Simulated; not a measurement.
Two members of one family (Series GaMe2X), computed with an electronic-structure code in the gas phase. The two geometries come from different levels. Binding counts from free atoms in the multiplicity of their measured ground term, without zero-point energy. The structures are stationary points that may keep the symmetry of their start.

First: GaMe2H (singlet, charge 0, PBE-D4/def2-SVP geometry).

Cartesian coordinates in Å:
```
Ga -0.523 -0.035 0.574
C -1.110 0.217 -1.304
H -0.834 -0.676 -1.906
H -0.582 1.080 -1.761
H -2.202 0.378 -1.401
C 1.414 -0.200 0.969
H 1.924 0.760 0.735
H 1.881 -0.970 0.318
H 1.623 -0.453 2.026
H -1.592 -0.101 1.751
```

```json
{"level": "PBE-D4/def2-SVP", "HOMO (eV)": "-6.37", "LUMO (eV)": "-1.74", "gap (eV)": "4.63", "binding per atom (eV)": "3.51"}
{"level": "PBE-D4/def2-TZVP", "HOMO (eV)": "-6.45", "LUMO (eV)": "-1.80", "gap (eV)": "4.65", "binding per atom (eV)": "3.49"}
{"level": "r2SCAN-D4/def2-TZVP", "HOMO (eV)": "-6.70", "LUMO (eV)": "-1.50", "gap (eV)": "5.19", "binding per atom (eV)": "3.48"}
{"level": "PBE0-D4/def2-SVP", "HOMO (eV)": "-7.63", "LUMO (eV)": "-0.94", "gap (eV)": "6.69", "binding per atom (eV)": "3.49"}
{"level": "ωB97X-V/def2-TZVP", "HOMO (eV)": "-10.01", "LUMO (eV)": "0.92", "gap (eV)": "10.92", "binding per atom (eV)": "3.48"}
```

Second: GaMe2Br (singlet, charge 0, r2SCAN-D4/def2-SVP geometry).

```xyz
10

Ga    0.025    0.108    0.531
C     1.595    0.647   -0.504
H     1.313    1.426   -1.232
H     1.988   -0.209   -1.077
H     2.391    1.040    0.145
C    -1.623   -0.760   -0.068
H    -1.398   -1.780   -0.422
H    -2.061   -0.210   -0.917
H    -2.363   -0.824    0.741
Br    0.133    0.562    2.803
```

Problem. What does the change do? Estimate second minus first.

Solution. 
```tsv
level	Δ HOMO (eV)	Δ LUMO (eV)	Δ gap (eV)	Δ binding per atom (eV)
PBE-D4/def2-SVP	0.17	0.09	-0.09	0.09
PBE-D4/def2-TZVP	0.08	0.03	-0.04	0.09
r2SCAN-D4/def2-TZVP	0.03	-0.02	-0.05	0.09
PBE0-D4/def2-SVP	0.15	0.05	-0.10	0.09
ωB97X-V/def2-TZVP	0.08	0.02	-0.07	0.07
```

Run times: 20 timed runs behind this (inputs of 10 atoms) took 0.55 to 9.5 s of wall time each (median 2.9 s), on 4 threads of Arm Neoverse V2. For example: PBE-D4/def2-SVP single point (2 runs), 0.55 to 0.85 s each; PBE0-D4/def2-SVP single point (2 runs), 0.8 to 1.4 s each; PBE-D4/def2-TZVP single point (4 runs), 0.85 to 3 s each; PBE-D4/def2-SVP relaxation, 3.6 s; r2SCAN-D4/def2-TZVP single point (6 runs), 2 to 9.5 s each; r2SCAN-D4/def2-SVP relaxation, 8.5 s. The times give a sense of scale, and aren't a controlled comparison. The hosts were shared, and the program was a development build.
